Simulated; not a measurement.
Rn V, configuration [Hg] 6p2 (the NIST ground configuration). Calculated with a radial shooting solver on a logarithmic mesh with Libxc functionals: Dirac Kohn-Sham, PBEsol, spin-unpolarised, spherical densities, finite nucleus; open shells fill j = l - 1/2 first; Fermi nuclear charge, rms radius 5.6915 fm.

Unscreened Slater integrals over Kohn-Sham orbitals (hartree). Large and small components are both included. Empty in this configuration: 6p3/2.

\begin{tabular}{lr}
integral & value \\ \hline
F0(6p1/2,6p1/2) & 0.45967 \\
F0(6p1/2,6s1/2) & 0.48383 \\
G1(6p1/2,6s1/2) & 0.33172 \\
F0(6p1/2,5d5/2) & 0.54900 \\
G3(6p1/2,5d5/2) & 0.075650 \\
F0(6p1/2,5d3/2) & 0.55182 \\
G1(6p1/2,5d3/2) & 0.079830 \\
F0(6p1/2,6p3/2) & 0.43716 \\
G2(6p1/2,6p3/2) & 0.23276 \\
F0(6s1/2,6s1/2) & 0.51390 \\
F0(6s1/2,5d5/2) & 0.60052 \\
G2(6s1/2,5d5/2) & 0.12136 \\
F0(6s1/2,5d3/2) & 0.60423 \\
G2(6s1/2,5d3/2) & 0.11064 \\
F0(6s1/2,6p3/2) & 0.45649 \\
G1(6s1/2,6p3/2) & 0.27901 \\
F0(5d5/2,5d5/2) & 0.83196 \\
F2(5d5/2,5d5/2) & 0.43992 \\
F4(5d5/2,5d5/2) & 0.29712 \\
F0(5d5/2,5d3/2) & 0.84456 \\
F2(5d5/2,5d3/2) & 0.44607 \\
G2(5d5/2,5d3/2) & 0.44512 \\
G4(5d5/2,5d3/2) & 0.30077 \\
F0(5d5/2,6p3/2) & 0.50720 \\
F2(5d5/2,6p3/2) & 0.17190 \\
G1(5d5/2,6p3/2) & 0.056920 \\
G3(5d5/2,6p3/2) & 0.052905 \\
F0(5d3/2,5d3/2) & 0.85791 \\
F2(5d3/2,5d3/2) & 0.45345 \\
F0(5d3/2,6p3/2) & 0.50948 \\
F2(5d3/2,6p3/2) & 0.16717 \\
G1(5d3/2,6p3/2) & 0.051327 \\
G3(5d3/2,6p3/2) & 0.048956 \\
F0(6p3/2,6p3/2) & 0.41877 \\
F2(6p3/2,6p3/2) & 0.23151 \\
\end{tabular}

Timing: the calculation behind this took 0.22 s of wall time on one thread (processor not recorded).
